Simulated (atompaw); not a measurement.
# PBEsol PAW (atompaw) dataset for Pb (Z = 82), scalar-relativistic all-electron reference.

- Element: lead
- Generator: atompaw 4.2.0.5
- Type: PAW
- Functional: PBEsol
- Relativity: scalar-relativistic
- Frozen core: [Xe] 4f14 5d10
- Valence charge: 4
- Reference configuration: 6s2 6p1.75 (charge +0.25)
- Partial waves: 6s (bound): rc 2.55 bohr; 6s channel at 2.65 Ry: rc 1.65 bohr; 6p (bound): rc 2.50 bohr; 6p channel at 1.85 Ry: rc 2.50 bohr; 6d channel at 0.45 Ry: rc 2.55 bohr
- Local potential: ultrasoft scheme with l = 3 at 0 Ry, radius 2.00 bohr
- Core correction: smooth core density matched at 2.00 bohr
- Augmentation charge: besselshape compensation charge, radius 2.25 bohr; PAW radius 2.55 bohr; waves and projectors: custom polynom2 7 10 vanderbiltortho

All-electron outer shells of the reference configuration (PBEsol, scalar-relativistic, ld1.x):

```tsv
shell	level (eV)	outermost node (bohr)	outermost maximum (bohr)
5d	-22.93	0.52	1.07
6s	-13.77	1.01	1.95
6p	-4.99	1.18	2.60
```

Q: Does the generator finish with these settings?

A: No. atompaw 4.2.0.5 stopped with "atompaw: The overlap operator has at least one negative eigenvalue!": the overlap operator built from these waves and projectors is not positive definite.

The atompaw run behind this lasted 8.6 s of wall time on one thread (processor not recorded).
